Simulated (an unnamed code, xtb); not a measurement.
**Isomers of C4H6Be in order of energy**

8 gas-phase structures of C4H6Be, found in a search over its isomers (lower ones may exist). Each was relaxed with GFN2-xTB:

A. a singlet given by its coordinates
B. `[BeH][C@]12C[C@H]1C2`, a singlet
C. a singlet given by its coordinates
D. `[Be]1[CH]=CC[CH2]1`, a singlet
E. `[BeH][C](=C)C=C`, a singlet
F. `[BeH]/[CH]=C\C=C`, a singlet
G. `[BeH][C]1=C[C@@H]1C`, a singlet
H. `[BeH][C]#CCC`, a singlet

A (Å):

```xyz
11

C     2.7653   -0.3913   -4.0514
C     2.7105   -0.3553   -2.6705
C     2.1058    0.0636   -1.6596
C     2.1253    0.0606   -0.1893
Be    1.3466    0.6015   -3.3211
H     0.3343    1.3010   -3.6364
H     3.6230    0.0993   -4.4972
H     2.5986   -1.3630   -4.5013
H     1.1221   -0.1082    0.2010
H     2.7896   -0.7139    0.2002
H     2.4690    1.0292    0.1777
```

Close contacts (Å): C1–C2 1.38, C1–Be5 1.88, C2–C3 1.25, C2–Be5 1.79, C3–C4 1.47, C3–Be5 1.90, C1–H7 1.08, C1–H8 1.08, C4–H9 1.09, C4–H10 1.09, C4–H11 1.09, Be5–H6 1.27.

C (Å):

| atom | x (Å) | y (Å) | z (Å) |
| --- | --- | --- | --- |
| C | 2.4933 | 0.5313 | -3.0655 |
| C | 3.3337 | 0.1397 | -2.0043 |
| C | 2.2703 | -0.2113 | -1.1550 |
| C | 1.3318 | 0.5532 | -2.0782 |
| Be | 2.0949 | -1.1629 | -2.6659 |
| H | 1.6781 | -2.2652 | -3.1309 |
| H | 2.6930 | 1.2255 | -3.8624 |
| H | 4.4052 | 0.0966 | -1.8948 |
| H | 2.2469 | -0.2670 | -0.0819 |
| H | 0.3725 | 0.1080 | -2.3633 |
| H | 1.1367 | 1.5578 | -1.7113 |

Close contacts (Å): C1–C2 1.41, C1–C4 1.52, C1–Be5 1.79, C2–C3 1.41, C2–Be5 1.92, C3–C4 1.52, C3–Be5 1.79, C1–H7 1.08, C2–H8 1.08, C3–H9 1.07, C4–H10 1.10, C4–H11 1.09, Be5–H6 1.27.

**Question.** Estimate their order in r2SCAN-D4/def2-SVP energy at these geometries, lowest first.

**Answer.** Calculated order at r2SCAN-D4/def2-SVP: D (0.0), H (4.7), F (7.3), E (10.3), A (11.7), B (21.9), C (25.8), G (28.0) kcal/mol.

Energies above the lowest of each column, in kcal/mol; the last columns are at B3LYP-D3(BJ)/6-311G** geometries and were run for some of them only (a dash: not run or not comparable):

```tsv
structure	GFN2-xTB	HF/STO-3G	r2SCAN-D4/def2-SVP	B3LYP-D3(BJ)/6-311G**	CCSD(T)/def2-SVP + ΔMP2/def2-TZVPP
D	23.6	0.0	0.0	0.0	0.0
H	0.7	2.9	4.7	2.3	2.2
F	11.8	26.4	7.3	4.3	5.7
E	13.9	29.0	10.3	6.9	7.4
A	8.5	23.7	11.7	9.2	–
B	13.7	31.3	21.9	–	–
C	0.0	28.5	25.8	–	–
G	22.8	38.1	28.0	–	–
```

CCSD(T)/def2-SVP + ΔMP2/def2-TZVPP puts D lowest of those it was run on; GFN2-xTB picks C. Some further structures that were screened fall inside this span and aren't listed. Flexible structures stand in one conformer each, not always the lowest. Frequencies (B3LYP-D3(BJ)/6-311G**) were run for D, E, F, H alone. The ΔMP2 step shifts differences by up to 4.6 kcal/mol, which makes them less sure. ΔMP2 is the change of the MP2 energy from the smaller to the larger basis.

Over these structures GFN2-xTB departs from r2SCAN-D4/def2-SVP by 9.3 kcal/mol on average once a common shift is removed. The r2SCAN-D4/def2-SVP energy: about 0.78 s on a shared host (unnamed code, xtb 6.7.1 (Pople sets with spherical d functions)).
